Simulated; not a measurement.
Consider the ligand exchange at a Ge–O bond: `O[CH2][GeH2][OH]` + NH₃ → `[NH2][GeH2][CH2]O` + H₂O.

Computed with an electronic-structure code on PBE0-D4/def2-TZVP structures; ΔE is electronic, products minus reactants. CCSD(T)/CBS is the MP2 limit (def2-TZVPP, def2-QZVPP) plus CCSD(T) − MP2 in def2-TZVPP, frozen cores. This one scheme is used for every species. DFT in def2-TZVPP. B3LYP here is the variant with VWN-RPA as its local correlation; programs differ in this. For Ge outer-core shells are correlated without core-valence functions, which leaves a few kJ/mol of doubt a bond. Scalar relativity is left out up to krypton. Each species was taken in one conformer, which may not be the lowest.

| level | ΔE (kJ/mol) | difference from CCSD(T)/CBS |
| --- | --- | --- |
| PBE-D4 | 8.8 | -3.6 |
| r2SCAN-D4 | 14.5 | 2.1 |
| PBE0-D4 | 10.7 | -1.7 |
| B3LYP-D4 | 16.2 | 3.8 |
| ωB97X-V | 17.6 | 5.2 |
| ωB97M-V | 15.2 | 2.8 |
| B2PLYP | 19.0 | 6.6 |
| PBE | 11.6 | -0.8 |
| r2SCAN | 15.2 | 2.8 |
| PBE0 | 13.0 | 0.6 |
| B3LYP | 20.7 | 8.3 |
| HF/def2-TZVPP | 34.2 | 21.8 |
| MP2/def2-TZVPP | 13.2 | 0.8 |
| SCS-MP2/def2-TZVPP | 18.8 | 6.4 |
| CCSD/def2-TZVPP | 17.3 | 4.9 |
| CCSD(T)/def2-TZVPP | 14.6 | 2.2 |
| HF/def2-QZVPP | 35.2 | 22.8 |
| MP2/def2-QZVPP | 12.3 | -0.1 |
| SCS-MP2/def2-QZVPP | 18.1 | 5.7 |
| HF/CBS(def2) | 35.4 | 23.0 |
| MP2/CBS(def2) | 11.0 | -1.4 |
| CCSD/CBS(def2) | 15.1 | 2.7 |
| CCSD(T)/CBS | 12.4 | 0 |

Largest T1 diagnostic among the species: 0.011.

The D4 term adds −4.5 kJ/mol with B3LYP and −2.4 kJ/mol with PBE0; it sums over pairs of atoms, weighted by their polarisabilities, and B3LYP, whose exchange is more repulsive, gets the larger term. In def2-TZVPP, CCSD(T) changes the Hartree–Fock value by −19.6 kJ/mol (the triples alone add −2.7 kJ/mol) and MP2 changes it by −20.9 kJ/mol.

CCSD(T)/CBS has its own doubt, a few kJ/mol and more with outer-core shells, so smaller differences from it don't rank the levels.

Wall times of runs on species here (3 to 11 atoms): B97M-V/def2-TZVPP single point (3 runs), 0.55 to 5.5 s each on 2 to 4 threads; r2SCAN-D4/def2-TZVPP single point (4 runs), 0.45 to 7.5 s each on 2 to 4 threads; CCSD(T)/def2-QZVPP single point (2 runs), 1.4 to 10 s each on 2 threads; CCSD(T)/def2-TZVPP single point (4 runs), 0.3 s to 4.8 min each on 2 to 4 threads. They ran on various AMD EPYC and Arm Neoverse processors (where recorded). Some hosts were shared, so the times are rough. The program was a development build.
